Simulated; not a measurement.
Question: These are the eigenvalues of the occupied orbitals of an atom or ion with whole-number occupations (eV). Calculated with a radial shooting solver on a logarithmic mesh with Libxc functionals: Dirac Kohn-Sham, LDA (Slater exchange, Perdew-Wang correlation), spin-unpolarised, spherical densities, finite nucleus; Fermi nuclear charge, rms radius of each element as measured or else 0.836 A^(1/3) + 0.57 fm.

orbital  eigenvalue
1s1/2     -118694.9
2s1/2     -22301.18
2p1/2     -21544.16
2p3/2     -17509.75
3s1/2     -5684.953
3p1/2     -5334.114
3p3/2     -4402.088
3d3/2     -3837.116
3d5/2     -3648.920
4s1/2     -1492.112
4p1/2     -1332.440
4p3/2     -1087.820
4d3/2     -831.0053
4d5/2     -786.1300
4f5/2     -448.1190
4f7/2     -436.3089
5s1/2     -369.8933
5p1/2     -306.9834
5p3/2     -247.7543
5d3/2     -154.8932
5d5/2     -146.0224
6s1/2      -92.5837
6p1/2      -73.2199
6p3/2      -62.0138
5f5/2      -48.1052
5f7/2      -46.9540
6f5/2      -18.1226
6f7/2      -17.9904

Which element is it, and in what charge state? The configuration may be excited. Open shells, if any, are shared by 2j + 1.

Answer: Z = 93, neptunium, charge +4: Np4+ in [Hg] 5f3 6p5 6f1. The list shows which subshells hold electrons but not how many an open one holds; the 1s level, -4362 hartree, gives Z - s = 93.4 by -(Z - s)^2/2, which with screening and relativity narrows Z to a few neighbours, and the depths of the outer levels then fix element, charge and occupations together.

The calculation behind this took 0.2 s of wall time on one thread (processor not recorded).
